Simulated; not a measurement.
Task: The mean radii <r> (bohr) of the occupied orbitals of an atom or ion are listed with their occupations. All-electron calculation, Dirac Kohn-Sham, Slater X-alpha with alpha = 0.684, spin-unpolarised, spherical densities, finite nucleus; Fermi nuclear charge, rms radius of each element as measured or else 0.836 A^(1/3) + 0.57 fm. Program: a radial shooting solver on a logarithmic mesh with Libxc functionals.

orbital  occ.      <r>
1s1/2       2  0.01505
2s1/2       2  0.06254
2p1/2       2  0.05102
2p3/2       4  0.06044
3s1/2       2   0.1625
3p1/2       2   0.1531
3p3/2       4   0.1702
3d3/2       4   0.1473
3d5/2       6   0.1524
4s1/2       2   0.3549
4p1/2       2   0.3541
4p3/2       4   0.3885
4d3/2       4   0.3873
4d5/2       6   0.3978
4f5/2       6   0.3909
4f7/2       8   0.3959
5s1/2       2   0.7121
5p1/2       2   0.7335

Name the element and its charge. Open shells, if any, fill j = l - 1/2 first.

Result: Z = 86, radon, charge +22: Rn22+ in [Kr] 4d10 4f14 5s2 5p2. The 1s radius gives Z: for a bare nucleus <r> = (2 gamma + 1)/(2Z) with gamma = sqrt(1 - (Z/c)^2), 0.01487 bohr for Z = 86, and screening makes it slightly larger (0.01505 here). The occupations add up to 64, and the charge is Z minus that.

Run time: the calculation behind this took 0.12 s of wall time on one thread (processor not recorded).
